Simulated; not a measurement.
Results of a calculation; reference values are marked as such.
Cm3+, 93 electrons, occupied as [Rn] 5f5.5 7s1.5 (fractional occupations, a model configuration).

Code: a radial shooting solver on a logarithmic mesh with Libxc functionals. Model: scalar-relativistic Kohn-Sham, PBE, spin-polarised, spherical densities, finite nucleus; open shells are filled with parallel spins first (spin-orbit coupling, left out, can overturn this in heavy ions); Fermi nuclear charge, rms radius 5.8153 fm.

Energy parts (eV):
part                       energy
total                  -848924.85
kinetic                1015843.48
electron-nucleus      -2161395.32
Hartree                 310464.95
exchange-correlation    -13837.96

Orbitals (lengths in bohr, moments of r in powers of bohr; r(max) is where P^2 peaks; r(90%) holds 90 % of the orbital's charge):
orbital,occ.,eigenvalue (eV),r(max),r(90%),<r^2>,<r>
1s up,1,-128737.6,0.007511,0.0238,0.0002317,0.01280
1s down,1,-128737.6,0.007511,0.0238,0.0002317,0.01280
2s up,1,-24505.39,0.04519,0.0841,0.003441,0.05371
2s down,1,-24505.37,0.04519,0.0841,0.003441,0.05371
2p up,3,-20061.57,0.03909,0.0830,0.003149,0.05065
2p down,3,-20061.55,0.03909,0.0830,0.003149,0.05065
3s up,1,-6302.563,0.1283,0.204,0.02205,0.1387
3s down,1,-6301.835,0.1282,0.204,0.02205,0.1387
3p up,3,-5080.942,0.1321,0.215,0.02404,0.1439
3p down,3,-5080.175,0.1321,0.215,0.02404,0.1439
3d up,5,-4086.619,0.1082,0.203,0.02010,0.1312
3d down,5,-4086.018,0.1082,0.203,0.02009,0.1312
4s up,1,-1675.145,0.2849,0.427,0.1008,0.2989
4s down,1,-1674.679,0.2849,0.427,0.1008,0.2989
4p up,3,-1276.521,0.3065,0.467,0.1189,0.3237
4p down,3,-1276.134,0.3065,0.467,0.1189,0.3237
4d up,5,-898.3977,0.3091,0.495,0.1291,0.3351
4d down,5,-897.9665,0.3092,0.495,0.1290,0.3350
4f up,7,-506.6322,0.2662,0.505,0.1250,0.3275
4f down,7,-505.9366,0.2663,0.504,0.1248,0.3274
5s up,1,-410.1637,0.5856,0.865,0.4207,0.6137
5s down,1,-407.8587,0.5848,0.862,0.4187,0.6122
5p up,3,-284.3561,0.6526,0.982,0.5371,0.6921
5p down,3,-281.3624,0.6512,0.980,0.5342,0.6901
5d up,5,-157.7519,0.7310,1.16,0.7281,0.8015
5d down,5,-154.1708,0.7287,1.16,0.7249,0.7994
5f up,5.5,-41.6002,0.9034,1.75,1.506,1.127
5f down,0,-37.9929,0.9014,1.80,1.566,1.145
6s up,1,-89.6785,1.218,1.85,1.917,1.312
6s down,1,-86.4100,1.223,1.87,1.951,1.323
6p up,3,-57.5006,1.443,2.27,2.821,1.588
6p down,3,-55.0755,1.456,2.30,2.898,1.610
7s up,1,-26.5539,2.721,4.12,9.506,2.929
7s down,0.5,-25.5883,2.760,4.19,9.816,2.976

The highest occupied level is 7s down at -25.588 eV. The configuration is held as typed, so some empty levels lie below it. Summed over all electrons, <r^2> = 59.41 bohr^2, which gives a Langevin (diamagnetic) susceptibility term of -47.1 x 10^-6 cm^3/mol. The density falls to 0.001 e/bohr^3 at r = 4.20 bohr.

Time and hardware: the run behind this took 0.43 s (wall time) on one thread (processor not recorded).
